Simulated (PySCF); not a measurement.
From one molecule to another.

First species: acetyl chloride, C2H3ClO.
Numbering: `[CH3:1][C:2](=[O:3])[Cl:4]` (hydrogens: H5, H6, H7 on C1)

Second species: Si(vinyl)2(OEt)2, C8H16O2Si.
Bonds: Si1–C2, Si1–C7, Si1–O12, Si1–O20, C2–C3, C7–C8, O12–C13, C13–C14, O20–C21, C21–C22. Hydrogens: H4 on C2; H5, H6 on C3; H9 on C7; H10, H11 on C8; H15, H16 on C13; H17, H18, H19 on C14; H23, H24 on C21; H25, H26, H27 on C22.

Levels: CAM-B3LYP/def2-SVPD for HOMO energy, LUMO energy, HOMO–LUMO gap and static isotropic polarisability; TDDFT CAM-B3LYP/def2-SVPD for lowest singlet excitation; TDA CAM-B3LYP/def2-SVPD for lowest triplet excitation (Tamm–Dancoff). Geometries: PBE0-D3(BJ)/def2-SVP. All species are isolated and taken at one optimised geometry, non-relativistic unless stated; the electronic structure was computed with PySCF and density fitting.

| property | column X | column Y |
| --- | --- | --- |
| HOMO energy | -9.05 eV | -10.14 eV |
| LUMO energy | 0.58 eV | -0.02 eV |
| HOMO–LUMO gap | 9.63 eV | 10.12 eV |
| lowest singlet excitation | 6.20 eV | 5.21 eV |
| lowest triplet excitation (Tamm–Dancoff) | 4.20 eV | 4.69 eV |
| static isotropic polarisability | 128.8 au | 43.3 au |

Q: Which column belongs to which species?

A: Column X is the second species and column Y the first. The first has 7 atoms and 40 electrons, the second 27 and 94.

Q: How does each property change from the first species to the second?

A: HOMO energy +1.09 eV; LUMO energy +0.60 eV; HOMO–LUMO gap -0.49 eV; lowest singlet excitation +0.99 eV; lowest triplet excitation (Tamm–Dancoff) -0.49 eV; static isotropic polarisability +85.5 au.

On the first: The vertical singlet–triplet gap S1 − T1 is 0.52 eV (TDDFT singlet less Tamm–Dancoff triplet; S1: HOMO→LUMO, weight 0.95; T1: HOMO→LUMO, weight 0.93). The principal polarisabilities are 32.9, 43.5 and 53.4 au; their mean is the isotropic value.

On the second: The vertical singlet–triplet gap S1 − T1 is 2.00 eV (TDDFT singlet less Tamm–Dancoff triplet; S1: HOMO→LUMO, weight 0.48, beside HOMO−2→LUMO, weight 0.29; T1: HOMO−2→LUMO+1, weight 0.36, beside HOMO→LUMO+1, weight 0.19). No computed singlet falls in the visible range (750 to 380 nm, 1.65 to 3.26 eV); S1 lies 2.94 eV above its blue end.

Of two timed runs behind this (TDDFT CAM-B3LYP/def2-SVPD; inputs of 7 to 27 atoms), the shorter took 34 s of wall time and the longer 91 s, on 1 to 2 threads of AMD EPYC 7R43 or AMD EPYC 9R45. The hosts were shared with other jobs, which can slow a run.
